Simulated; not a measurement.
Basis-set extrapolation for C₃H₉BO, SMILES `BOC(C)C` (PBE0-D4/def2-TZVP geometry, frozen core). Multiplicity 1, RHF reference.

```json
{"": "HF", "def2-TZVPP": "-218.513679", "def2-QZVPP": "-218.524445"}
{"": "MP2 correlation", "def2-TZVPP": "-0.867620", "def2-QZVPP": "-0.926011"}
{"": "CCSD(T) correlation", "def2-TZVPP": "-0.951470", "def2-QZVPP": "not run"}
```

Energies in hartree. Use E(X) = E(∞) + A·exp(−7.88·√X) for Hartree–Fock and E(X) = E(∞) + B·X^(−2.97) for correlation, with X = 3 and 4, and add CCSD(T) minus MP2 of the smaller set to the MP2 limit.

Task: What is the CCSD(T) energy at the basis-set limit?

Result: HF limit: -218.524445 + (-0.010766) × 0.13774 = -218.52593. MP2 limit: -0.926011 + (-0.058391) × 0.74074 = -0.96926. Higher-order term: -0.951470 − (-0.867620) = -0.08385. Total: -219.57904 hartree, 299.0 kJ/mol below CCSD(T)/def2-TZVPP.

Wall-clock times of runs on this molecule (14 atoms): PBE0-D4/def2-TZVPP single point, 2.9 s; PBE0-D4/def2-TZVP relaxation, 18 s; MP2/def2-QZVPP single point, 31 s; CCSD(T)/def2-TZVPP single point, 3.6 min. They ran on 4 threads (processor not recorded). The program was a development build.
